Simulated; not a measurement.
All-electron atom: Ra14+ in [Xe] 4f14 5d6.

All-electron calculation, non-relativistic Kohn-Sham, LB94 model potential, spin-polarised, spherical densities, point nucleus; open shells are filled with parallel spins first (spin-orbit coupling, left out, can overturn this in heavy ions); relativity is left out, which matters for an element this heavy. Program: a radial shooting solver on a logarithmic mesh with Libxc functionals.

Energy parts (eV):
| part | energy |
|---|---|
| kinetic | 627892.75 |
| electron-nucleus | -1471668.02 |
| Hartree | 227643.56 |
(The LB94 potential has no energy functional, so no total or exchange-correlation energy is given.)

Orbitals (lengths in bohr, moments of r in powers of bohr; r(max) is where P^2 peaks):
orbital  occ.  eigenvalue (eV)      <r^2>   r(max)  <1/r>      <r>
1s down     1        -92040.25  0.0003941  0.01141  87.48  0.01718
1s up       1        -92040.20  0.0003941  0.01141  87.48  0.01718
2s up       1        -16021.27   0.006070  0.06179  20.70  0.07199
2s down     1        -16020.85   0.006070  0.06179  20.70  0.07199
2p up       3        -15490.53   0.004460  0.04783  20.76  0.06072
2p down     3        -15490.31   0.004459  0.04783  20.76  0.06072
3s up       1        -4156.956    0.03681   0.1675  8.117   0.1798
3s down     1        -4156.808    0.03681   0.1675  8.116   0.1798
3p up       3        -3898.084    0.03365   0.1571  8.085   0.1707
3p down     3        -3897.832    0.03365   0.1571  8.084   0.1707
3d up       5        -3413.081    0.02557   0.1226  8.033   0.1482
3d down     5        -3412.542    0.02557   0.1226  8.033   0.1482
4s up       1        -1197.405     0.1688   0.3681  3.629   0.3876
4s down     1        -1196.992     0.1690   0.3682  3.626   0.3878
4p up       3        -1079.744     0.1702   0.3653  3.554   0.3878
4p down     3        -1079.337     0.1704   0.3654  3.551   0.3881
4d up       5        -860.8420     0.1709   0.3537  3.403   0.3859
4d down     5        -860.4606     0.1712   0.3538  3.400   0.3862
4f up       7        -559.7892     0.1661   0.3027  3.156   0.3767
4f down     7        -559.5340     0.1664   0.3027  3.154   0.3770
5s up       1        -431.3989     0.7078   0.7611  1.695   0.7973
5s down     1        -430.2571     0.7030   0.7588  1.705   0.7943
5p up       3        -386.4096     0.7691   0.7865  1.614   0.8298
5p down     3        -385.0401     0.7637   0.7837  1.624   0.8266
5d up       5        -307.6032     0.9294   0.8483  1.444   0.9095
5d down     1        -305.8405     0.9231   0.8446  1.454   0.9059

The highest occupied level is 5d down at -305.84 eV. The spin density at the nucleus is -3.196 e/bohr^3 (1s 0.153, 2s -1.481, 3s 0.768, 4s 2.913, 5s -5.548). Summed over all electrons, <r^2> = 17.55 bohr^2, which gives a Langevin (diamagnetic) susceptibility term of -13.9 x 10^-6 cm^3/mol. For comparison, the ionisation energy in NIST's Atomic Spectra Database is 299 eV (theoretical). In exact Kohn-Sham theory the highest level is minus the ionisation energy, but local and semilocal functionals leave it too shallow, through self-interaction and a potential that decays too fast; potentials with the right tail come closer. The electron density at the nucleus is 4.912e+05 e/bohr^3.

Run time: the calculation behind this took 0.37 s of wall time on one thread (processor not recorded).
